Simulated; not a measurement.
Input for the program:
Input:
```yaml
crystal:
  periodic: [false, false, false]
  atoms:
    - {symbol: O, position_ang: [1.30260000, -0.68770000, 0.16370000]}
    - {symbol: C, position_ang: [0.54770000, 0.48680000, -0.07300000]}
    - {symbol: C, position_ang: [-0.89320000, 0.05090000, -0.34010000]}
    - {symbol: O, position_ang: [-1.44480000, -0.61330000, 0.76470000]}
    - {symbol: H, position_ang: [2.21430000, -0.44810000, 0.34940000]}
    - {symbol: H, position_ang: [0.57520000, 1.14410000, 0.80610000]}
    - {symbol: H, position_ang: [0.93500000, 1.03380000, -0.94260000]}
    - {symbol: H, position_ang: [-1.51960000, 0.92540000, -0.52550000]}
    - {symbol: H, position_ang: [-0.90580000, -0.59780000, -1.22740000]}
    - {symbol: H, position_ang: [-0.81140000, -1.29420000, 1.02450000]}
basis:
  gaussian:
    orbitals: 6-31G
hamiltonian:
  xc: b3lyp
total_charge: -1
magnetization: {spin_polarized: true, initial_magnetization: 1}
```

Problem. What number of basis functions does B3LYP/6-31G give?

Solution. 48

Problem. Give the total energy at the level B3LYP/6-31G.

Solution. -230.0306 Eh

Problem. Predict the <S^2> from B3LYP/6-31G.

Solution. 0.751

A gas-phase anion may not be bound at this level; its values then depend on the basis.
